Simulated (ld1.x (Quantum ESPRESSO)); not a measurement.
Logarithmic derivatives: Pt (Z = 78), PAW

ld1.x (Quantum ESPRESSO) 7.5 input, shortened:

```
&input
   title='Pt', zed=78., rel=1, dft='PZ', iswitch=3,
   config='[Xe] 4f14 5d9 6s1 6p0'
 /
 &inputp
   pseudotype=3, lpaw=.true., tm=.true., lloc=-1, rcloc=1.40,
   nlcc=.true., new_core_ps=.true., rcore=0.80,
   which_augfun='PSQ', rmatch_augfun=1.30
 /
6
6S  1  0   1.00   0.00  1.90  2.40  0.0
6S  1  0   0.00   2.30  1.90  2.40  0.0
6P  2  1   0.00   0.00  3.00  3.90  0.0
6P  2  1   0.00   0.30  3.00  3.90  0.0
5D  3  2   9.00   0.00  1.35  1.70  0.0
5D  3  2   0.00   0.95  1.35  1.70  0.0
 &test
   configts(1)='5d9 6s1 6p0'
 /
```

The phase is arctan(r·u′/u) with u = r·R(r), unwrapped; energies in Ry, scanned from -2 to 5 Ry. A pole is an energy at which the radial function vanishes at the test radius. The pseudo phase is shifted by a multiple of π to meet the all-electron one at the reference energy, and phase errors are pseudo minus all-electron; the curves can meet again beyond the range given. Levels narrower than the energy grid can be missing from the lists of poles.

```json
{"channel": "s", "radius (bohr)": "4.26", "reference energy (Ry)": "-0.44", "poles, all-electron": "-0.24, 2.44", "poles, pseudo": "-0.24, 2.44", "unbroken range about the reference energy with phases within 0.05 rad": "below 4.2", "phase error 1 Ry above the reference energy (rad)": "-0.000"}
{"channel": "p", "radius (bohr)": "4.26", "reference energy (Ry)": "-0.07", "poles, all-electron": "0.47, 3.37", "poles, pseudo": "0.47, 3.02", "unbroken range about the reference energy with phases within 0.05 rad": "below 1.5", "phase error 1 Ry above the reference energy (rad)": "-0.001"}
{"channel": "d", "radius (bohr)": "4.26", "reference energy (Ry)": "-0.47", "poles, all-electron": "-0.44, 1.67, 4.99", "poles, pseudo": "-0.44, 1.67, 4.98", "unbroken range about the reference energy with phases within 0.05 rad": "the whole range", "phase error 1 Ry above the reference energy (rad)": "+0.000"}
```

Note: ghost states, extra bound levels that the all-electron valence spectrum of the same l lacks: p at -324.4 eV, s at -239.2 eV. A true bound ghost makes a file unfit for plane-wave use.

Phases in the p channel:

```json
{"E (Ry)": "-2.00", "all-electron": "1.396", "pseudo": "1.396"}
{"E (Ry)": "-1.52", "all-electron": "1.366", "pseudo": "1.366"}
{"E (Ry)": "-1.04", "all-electron": "1.312", "pseudo": "1.312"}
{"E (Ry)": "-0.56", "all-electron": "1.167", "pseudo": "1.167"}
{"E (Ry)": "-0.08", "all-electron": "-0.339", "pseudo": "-0.339"}
{"E (Ry)": "0.40", "all-electron": "-1.536", "pseudo": "-1.536"}
{"E (Ry)": "0.88", "all-electron": "-1.722", "pseudo": "-1.723"}
{"E (Ry)": "1.36", "all-electron": "-2.001", "pseudo": "-2.019"}
{"E (Ry)": "1.84", "all-electron": "-3.843", "pseudo": "-4.011"}
{"E (Ry)": "2.32", "all-electron": "-4.509", "pseudo": "-4.556"}
{"E (Ry)": "2.80", "all-electron": "-4.639", "pseudo": "-4.677"}
{"E (Ry)": "3.28", "all-electron": "-4.703", "pseudo": "-4.750"}
{"E (Ry)": "3.76", "all-electron": "-4.752", "pseudo": "-4.831"}
{"E (Ry)": "4.24", "all-electron": "-4.806", "pseudo": "-5.020"}
{"E (Ry)": "4.72", "all-electron": "-4.899", "pseudo": "-6.730"}
```

The run behind this took 1.3 s on one thread (processor not recorded).
